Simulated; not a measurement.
Valence configurations of Db+ (all share [Rn]). All-electron calculation, scalar-relativistic Kohn-Sham, PBEsol, spin-polarised, spherical densities, point nucleus; open shells are filled with parallel spins first (spin-orbit coupling, left out, can overturn this in heavy ions). Program: a radial shooting solver on a logarithmic mesh with Libxc functionals. Energies are relative to 5f14 6d2 7s2; eigenvalues in eV for spin up.

| valence | E (eV) | moment (Bohr magnetons) | e(5f) | e(6d) | e(7p) | e(7s) |
|---|---|---|---|---|---|---|
| 5f14 6d2 7s2 | 0.000 | 2 | -32.263 | -11.182 | - | -13.935 |
| 5f13 6d3 7s2 | 22.735 | 4 | -38.158 | -12.686 | - | -14.694 |
| 5f14 6d1.5 7s2 7p0.5 | 2.292 | 2 | -34.051 | -12.359 | -7.543 | -14.855 |
| 5f14 6d3 7s1 | 1.113 | 4 | -30.651 | -10.621 | - | -13.726 |
| 5f13 6d4 7s1 | 22.671 | 6 | -36.362 | -11.940 | - | -14.369 |
| 5f14 6d1 7s2 7p1 | 4.823 | 2 | -35.845 | -13.508 | -8.204 | -15.731 |
| 5f12 6d2 7s2 7p2 | 65.153 | 6 | -51.692 | -19.215 | -9.923 | -19.032 |
| 5f13.5 6d2 7s2 7p0.5 | 13.531 | 3 | -37.031 | -13.160 | -7.685 | -15.268 |
| 5f13 6d1 7s2 7p2 | 36.126 | 4 | -45.563 | -17.518 | -9.684 | -18.268 |
| 5f12 6d4 7s2 | 49.082 | 6 | -44.069 | -14.112 | - | -15.334 |

NIST lists [Rn] 5f14 6d2 7s2 as the ground configuration; this level of theory agrees among the configurations tried. The energies are those of spherical high-spin densities, not of single terms.

Time and hardware: 10 timed runs behind this needed 0.4 to 0.43 s of wall time each (median 0.41 s), on one thread of Arm Neoverse V2. The hosts were shared, so the times are rough.
